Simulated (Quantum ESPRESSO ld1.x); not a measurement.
Task: Species: the radon ion Rn+. Configuration: [Hg] 6p5. Calculated with ld1.x of Quantum ESPRESSO 7.5: Dirac Kohn-Sham, PBE, spin-unpolarised, spherical densities, point nucleus; open shells are shared between the two j in proportion to 2j + 1. Some entries of the table are withheld. Estimate them.

orbital,occ.,eigenvalue (hartree),<1/r> (bohr^-1),<r^2> (bohr^2)
1s1/2,2,-3618.52,109.5,0.0003148
2s1/2,2,-658.525,27.30,0.004692
2p1/2,2,-633.418,27.21,0.003277
2p3/2,4,-532.294,21.08,0.004452
3s1/2,2,-161.728,9.983,0.03036
3p1/2,2,-150.379,9.884,0.02747
3p3/2,4,-127.506,8.273,0.03371
3d3/2,4,-109.163,(1),0.02553
3d5/2,6,-104.377,(2),0.02721
4s1/2,2,-38.8104,4.257,0.1435
4p1/2,2,-33.8154,4.145,0.1446
4p3/2,4,-28.0662,3.590,0.1742
4d3/2,4,-20.0063,3.400,0.1777
4d5/2,6,-18.9357,3.279,0.1875
4f5/2,6,-8.41605,2.975,0.1937
4f7/2,8,-8.15733,2.929,0.1992
5s1/2,2,-7.72281,1.822,0.6626
5p1/2,2,(3),(4),0.7406
5p3/2,4,(5),(6),0.9018
5d3/2,4,(7),1.249,1.278
5d5/2,6,(8),1.205,1.363
6s1/2,2,-1.12470,0.7092,3.800
6p1/2,1.66667,-0.69220,0.6000,5.233
6p3/2,3.33333,-0.54671,0.5217,6.727

Result: 
(1) 3d3/2 <1/r> (bohr^-1): 8.175
(2) 3d5/2 <1/r> (bohr^-1): 7.829
(3) 5p1/2 eigenvalue (hartree): -5.91561
(4) 5p1/2 <1/r> (bohr^-1): 1.705
(5) 5p3/2 eigenvalue (hartree): -4.71425
(6) 5p3/2 <1/r> (bohr^-1): 1.501
(7) 5d3/2 eigenvalue (hartree): -2.13009
(8) 5d5/2 eigenvalue (hartree): -1.96745

Cost: the run behind this took 0.96 s (wall time) on one thread (processor not recorded).
